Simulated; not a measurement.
Reactions of `OCC1=CB1`.

Program: an electronic-structure code. Geometries: PBE0-D4/def2-TZVP. ΔE: electronic, gas phase. CCSD(T)/CBS adds triple-zeta CCSD(T) − MP2 to the extrapolated MP2 energy (def2 sets, frozen cores). This one scheme is used for every species, atoms too. DFT in def2-TZVPP. Open shells (•) are unrestricted, without spin–orbit coupling. Spin–orbit coupling would lower the free atoms: a little for B, C, O. Each species was taken in one conformer, which may not be the lowest.

```tsv
reaction	CCSD(T)/CBS(def2) (kJ/mol)
`OCC1=CB1` + H₂ → `CC1=CB1` + H₂O	-112
`OCC1=CB1` → `[CH2]` (triplet) + `OC1=CB1`	410
`OCC1=CB1` + `[NH2][AlH2]` → `OC[NH][AlH2]` + `B1C=C1`	?
`OCC1=CB1` → `BC1=CCO1`	66
`OCC1=CB1` + HCl → `ClC1=CB1` + CH₃OH	41
`OCC1=CB1` + H₂O → `OC1=CB1` + CH₃OH	36
`OCC1=CB1` → B• + 3 C• + 5 H• + O•	?
```

**Question.** Fill in the missing values. (Estimate.)

**Answer.** The program gave: `OCC1=CB1` + `[NH2][AlH2]` → `OC[NH][AlH2]` + `B1C=C1`: +29.9 kJ/mol; `OCC1=CB1` → B• + 3 C• + 5 H• + O•: +4139.4 kJ/mol.

Largest T1 diagnostic: 0.014, for `BC1=CCO1`.

Wall-clock times of runs on species here: PBE0-D4/def2-TZVP vibrational analysis (13 runs), 0.15 s to 2.7 min each. They ran on 2 threads of various AMD EPYC, Arm Neoverse and Intel Xeon processors (where recorded). Some shared hosts; development build.
